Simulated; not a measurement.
Values are calculated unless marked as measured or tabulated.
Polarisability of the hassium ion Hs+, [Rn] 5f14 6d5 7s2, at imaginary frequency. Level of theory: scalar-relativistic Kohn-Sham, LB94 model potential, spin-unpolarised, spherical densities, finite nucleus; Fermi nuclear charge, rms radius 5.97 fm (estimated from 0.836 A^(1/3) + 0.57 fm) (a radial shooting solver on a logarithmic mesh with Libxc functionals). Response by self-consistent Sternheimer equations with the Hartree and adiabatic LDA kernel, the relativistic mass of each level held fixed and spin-orbit coupling left out.

w (hartree),alpha1(iw) (bohr^3)
0.00266,25.39
0.0143,25.36
0.0360,25.23
0.0697,24.79
0.118,23.76
0.186,21.79
0.280,18.76
0.413,14.96
0.605,11.04
0.892,7.578
1.35,4.820
2.12,2.792
3.59,1.415
6.94,0.5630
17.5,0.1296

Static values: alpha1 = 25.39 bohr^3 (3.762 angstrom^3; uncoupled 49.95). C6 = 265.3, triple-dipole C9 = 4629 atomic units. One-pole (London) frequency 4 C6 / (3 alpha1^2) = 0.549 hartree, against 0.728 for minus the highest occupied eigenvalue.

Cost: the calculation behind this needed 2.3 s (wall time) on one thread (processor not recorded).
